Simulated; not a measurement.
Values are calculated unless marked as measured or tabulated.
Exchange energies: the exact (Fock) value of the Kohn-Sham orbitals and density-functional approximations, in hartree. Species: Lu2+ [Xe] 4f14 6s1; Lr3+ [Rn] 5f14; C5+ 1s1; H 1s1. Level of theory: non-relativistic Kohn-Sham, exchange-only B88, spin-polarised, spherical densities, point nucleus (a radial shooting solver on a logarithmic mesh with Libxc functionals). Every spin shell is full or empty, so the densities are truly spherical. Functionals are evaluated on that one density, not self-consistently.

| functional | Lu2+ | Lr3+ | C5+ | H |
|---|---|---|---|---|
| exact | -282.089 | -519.296 | -1.87023 | -0.307263 |
| LDA | -271.33 | -501.85 | -1.6047 | -0.26421 |
| B88 | -282.93 | -519.70 | -1.8550 | -0.30592 |
| PBE | -281.74 | -517.71 | -1.8323 | -0.30230 |
| PW86 | -281.79 | -516.97 | -1.8649 | -0.30784 |
| WC | -280.86 | -516.53 | -1.7957 | -0.29609 |
| AM05 | -271.96 | -502.66 | -1.6647 | -0.27412 |
| SOGGA | -277.35 | -510.99 | -1.7485 | -0.28825 |
| revTPSS | -280.12 | -514.84 | -1.8707 | -0.30790 |
| SCAN | -282.79 | -519.33 | -1.8708 | -0.30801 |
| MS2 | -280.82 | -515.88 | -1.8710 | -0.30827 |
| MVS | -282.69 | -519.54 | -1.8709 | -0.30809 |

Cost: 4 timed runs behind this needed 0.09 to 0.43 s of wall time each, on one thread (processor not recorded).
